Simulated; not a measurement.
Reactions of CH₈GeSSi (`[SiH3][GeH2][CH2]S`).

Gas-phase electronic energies from the program, PBE0-D4/def2-TZVP geometries. CCSD(T)/CBS adds triple-zeta CCSD(T) − MP2 to the extrapolated MP2 energy (def2 sets, frozen cores). This one scheme is used for every species. DFT in def2-TZVPP. Triplets are unrestricted, without spin–orbit coupling. For Ge outer-core shells are correlated without core-valence functions, which leaves a few kJ/mol of doubt a bond. Scalar relativity is left out up to krypton. Each species was taken in one conformer, which may not be the lowest.

```
                                                           reaction  CCSD/CBS(def2) (eV)  HF/CBS(def2) (eV)  ωB97X-V (eV)  r2SCAN-D4 (eV)  CCSD(T)/CBS(def2) (eV)
            `[SiH3][GeH2][CH2]S` + H₂S → `[SiH3][GeH2][SH]` + CH₃SH                -0.59              -0.79         -0.62           -0.65                   -0.57
 `[SiH3][GeH2][CH2]S` + `O[SiH3]` → `[SiH3][O][GeH2][SiH3]` + CH₃SH                -0.50              -0.81         -0.54           -0.50                   -0.46
                         `[SiH3][GeH2][CH2]S` → `C[SiH2][GeH2][SH]`                -1.19              -1.27         -1.19           -1.26                   -1.18
            `[SiH3][GeH2][CH2]S` + CH₄ → `[CH3][GeH2][CH2]S` + SiH₄                 0.33               0.23          0.33            0.40                    0.34
  `[SiH3][GeH2][CH2]S` + `BB1CC1` → `[SiH3]BB1CC1` + `S[CH2][GeH3]`                 0.22               0.23          0.21            0.15                    0.20
        `[SiH3][GeH2][CH2]S` + `C=O` → `O=[CH][GeH2][SiH3]` + CH₃SH                 0.09               0.00          0.05           -0.02                    0.10
      `[SiH3][GeH2][CH2]S` + `N=CBO` → `OB/C=N/CS` + `[SiH3][GeH3]`                 0.45               0.25          0.39            0.36                    0.46
    `[SiH3][GeH2][CH2]S` + `CB(O)F` → `O[B](F)[GeH2][SiH3]` + `CCS`                 0.45               0.46          0.44            0.44                    0.45
      `[SiH3][GeH2][CH2]S` → `[CH2]` (triplet) + `[SiH3][GeH2][SH]`                 3.66               2.09          3.87            3.50                    3.80
`[SiH3][GeH2][CH2]S` + `BCN=C=C` → `B[CH2][GeH2][SiH3]` + `C=C=NCS`                -0.24              -0.12         -0.23           -0.31                   -0.28
```

Largest T1 diagnostic: 0.016, for `[SiH3]BB1CC1`.

Wall-clock times of runs on species here (3 to 13 atoms): PBE0-D4/def2-TZVPP single point (25 runs), 0.25 to 8.1 s each; r2SCAN-D4/def2-TZVPP single point (25 runs), 0.45 to 11 s each; wB97X-V/def2-TZVPP single point (25 runs), 0.45 to 15 s each; PBE0-D4/def2-TZVP relaxation (25 runs), 0.6 s to 12 min each; PBE0-D4/def2-TZVP vibrational analysis (16 runs), 1.7 s to 4.1 min each; CCSD(T)/def2-TZVPP single point (25 runs), 0.3 s to 8.4 min each. They ran on 2 to 4 threads of various AMD EPYC, Arm Neoverse and Intel Xeon processors (where recorded). Some hosts were shared, and the program was a development build.
